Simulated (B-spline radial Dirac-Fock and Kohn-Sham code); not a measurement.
# Radiative decay of the 2p3/2 hole in Ra⁶⁺

System: radium as Ra⁶⁺, configuration [Xe] 4f14 5d10 6s2 6p2.

Method: one-electron (LDA, Dirac) transition rates at Dirac-Fock energies. Computed with a radial finite-basis atomic code.

| line | multipole | energy (eV) | width (meV) | share (%) |
| --- | --- | --- | --- | --- |
| Lℓ | E1 | 10615.5 | 124 | 4.29 |
| L3-M2 | E2 | 10954.9 | 1.55 | 0.0536 |
| L3-M3 | E2 | 11653.3 | 1.41 | 0.0485 |
| Lα2 | E1 | 12194.5 | 225 | 7.77 |
| Lα1 | E1 | 12337.1 | 1980 | 68.3 |
| Lβ6 | E1 | 14230.0 | 31.6 | 1.09 |
| Lβ15 | E1 | 14804.0 | 43.7 | 1.51 |
| Lβ2 | E1 | 14837.2 | 398 | 13.7 |
| L3-N7 | E2 | 15166.3 | 2.68 | 0.0924 |
| Lβ7 | E1 | 15189.2 | 7.74 | 0.267 |
| L3-O4 | E1 | 15375.2 | 7.71 | 0.266 |
| Lβ5 | E1 | 15380.8 | 70.4 | 2.43 |
| L3-P1 | E1 | 15422.1 | 1.75 | 0.0604 |

The listed lines hold 100.0 % of the radiative rate. The radiative width is 2.90 eV in the length form and 2.94 eV in the velocity form; the two differ because the transition energies are not eigenvalue differences of the potential that gave the orbitals.
